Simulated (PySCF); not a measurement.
Po (polonium, neutral) across methods

[Xe] 4f14 5d10 6s1 6p4 6d1, one real determinant (an excited configuration). All numbers are calculated (PySCF 2.14, the spin-free X2C one-electron Hamiltonian (Gaussian nucleus), in x2c-TZVPPall with one added diffuse shell each of s, p, d, f type (12s8p7d4f, 99 functions)).

| method | E (hartree) | mean ε 6p α (eV) | mean ε 6p β (eV) | mean ε 6d α (eV) | Σ⟨r²⟩ (bohr²) | ⟨S²⟩ |
| --- | --- | --- | --- | --- | --- | --- |
| PBE0 | -22196.91 | -10.511 | -8.196 | -0.880 | 94.31 | 6.006 |
| UHF | -22190.90406 | -13.645 | -9.085 | -1.843 | 95.28 | 6.021 |
| PW91 | -22199.19 | -9.296 | -7.548 | -0.492 | 94.46 | 6.004 |
| r2SCAN | -22197.13 | -9.776 | -7.569 | -0.447 | 94.44 | 6.011 |
| LDA | -22184.01 | -9.381 | -7.717 | -0.437 | 94.37 | 6.003 |
| B97-3 | -22196.57 | -10.474 | -8.135 | -0.829 | 94.77 | 6.007 |
| BLYP | -22198.34 | -8.960 | -7.524 | -0.270 | 95.30 | 6.003 |
| PBE | -22197.22 | -9.256 | -7.498 | -0.473 | 94.59 | 6.004 |

⟨L²⟩ = 8.03 against 12 for a pure F term, so this real determinant mixes terms. Spin-orbit coupling is strong in this species (close to jj coupling), so the high-spin LS determinant is a model state, not a physical level. The outer electron is Rydberg-like, and this basis confines it to a smaller radius and binds it less than a complete one would.
